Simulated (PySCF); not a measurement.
C3H8Be, singlet, geometry from GFN2-xTB (such geometries of metal compounds can be far from the true shape); PySCF with PBE0/6-31G, IEF-PCM(water).

Starting point, a job that works:

The PySCF input:
```python
from pyscf import gto, scf, dft, solvent

mol = gto.Mole()
mol.atom = '''
    Be   -0.09609643    0.31338458    1.67627685
    H     0.11096124    0.04054753    2.90814812
    C    -0.32643018    0.40932251   -0.01290302
    C    -0.58939018   -1.10978654   -0.02204332
    C     0.88808321    0.70266588   -0.90197914
    H    -1.18483585    0.87412947   -0.50774367
    H    -0.65111081   -1.48924953   -1.04507829
    H     0.21039475   -1.66391743    0.47360983
    H    -1.52508821   -1.35778445    0.47802281
    H     1.07669531    1.77268068   -0.95881171
    H     0.72698957    0.33286012   -1.91811175
    H     1.78680257    0.22398417   -0.51358979
'''
mol.basis = '6-31g'
mol.verbose = 4
mol.build()

mf = dft.RKS(mol)
mf.xc = 'pbe0'
mf = mf.PCM()
mf.with_solvent.method = 'IEF-PCM'
mf.with_solvent.eps = 78.3553
mf.kernel()
```

It converges to -133.63572 Eh.

Edit:
```diff
 mf.with_solvent.method = 'IEF-PCM'
-mf.with_solvent.eps = 78.3553
+mf.with_solvent.eps = 1.78
 mf.kernel()
```

Task: Predict the outcome of the edited job.

Result: The optical dielectric constant of water was typed for the static one. The run ends without an error, but with the wrong result: -133.63259 Eh against -133.63572 Eh for the correct input (1.97 kcal/mol).

Edit:
```diff
 mf = mf.PCM()
-mf.with_solvent.method = 'IEF-PCM'
+mf.with_solvent.method = 'IEFPCM-SMD'
 mf.with_solvent.eps = 78.3553
```

Task: What does the program do after this edit?

Result: The model's name is misspelt. The program stops before any SCF cycle: `RuntimeError: Unknown implicit solvent model: IEFPCM-SMD`.
